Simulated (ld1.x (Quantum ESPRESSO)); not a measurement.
**How hard is this At TM semilocal potential?**

* Element: astatine
* Generator: ld1.x (Quantum ESPRESSO) 7.5
* Type: norm-conserving Troullier–Martins (semilocal form)
* Functional: PBE
* Relativity: scalar-relativistic
* Frozen core: [Xe] 4f14
* Valence charge: 17
* Reference configuration: 5d10 6s2 6p5
* Partial waves: 6s (bound): rc 1.55 bohr; 6p (bound): rc 1.55 bohr; 5d (bound): rc 1.70 bohr
* Local potential: the d channel
* Core correction: a·sin(br)/r model core inside 0.80 bohr

The pseudo-atom Hamiltonian at the reference potential is diagonalised in spherical Bessel functions j_l(qr) that vanish at 20 bohr, with q² up to the cutoff. All-electron valence levels (Ry): 6s -1.4240, 6p -0.4900, 5d -2.9123.

**Question.** How do the lowest levels (Ry) of each channel move with the cutoff, and are there ghosts?

**Answer.**

| cutoff (Ry) | s #1 | s #2 | p #1 | p #2 | d #1 | Σ f·Δε (mRy) |
| --- | --- | --- | --- | --- | --- | --- |
| 8 | -1.3346 | -0.0464 | -0.3617 | 0.0320 | -0.4418 | 25525.0 |
| 12 | -1.3699 | -0.0492 | -0.4090 | 0.0297 | -1.0176 | 19460.4 |
| 21 | -1.3877 | -0.0504 | -0.4212 | 0.0291 | -2.0886 | 8653.0 |
| 30 | -1.4125 | -0.0522 | -0.4395 | 0.0282 | -2.5896 | 3502.9 |
| 45 | -1.4177 | -0.0527 | -0.4705 | 0.0266 | -2.8792 | 440.7 |
| 55 | -1.4209 | -0.0529 | -0.4758 | 0.0262 | -2.9084 | 115.8 |
| 70 | -1.4230 | -0.0530 | -0.4785 | 0.0259 | -2.9120 | 62.0 |
| 100 | -1.4236 | -0.0531 | -0.4861 | 0.0252 | -2.9122 | 21.3 |
| 120 | -1.4238 | -0.0531 | -0.4892 | 0.0250 | -2.9123 | 4.3 |
| 180 | -1.4239 | -0.0531 | -0.4899 | 0.0249 | -2.9123 | 0.7 |
| 230 | -1.4240 | -0.0531 | -0.4899 | 0.0249 | -2.9123 | 0.3 |
| 400 | -1.4240 | -0.0531 | -0.4900 | 0.0249 | -2.9123 | 0.0 |

Result: no extra level below or beside the all-electron valence levels (s, p, d tested); the semilocal form is local in each channel, so this says nothing of the separable form that plane-wave codes build from it; 10 mRy is reached at 120 Ry and 1 mRy at 180 Ry.

Its largest configuration-test error is +384 meV.

The calculation behind this took 2 s of wall time on one thread (processor not recorded).
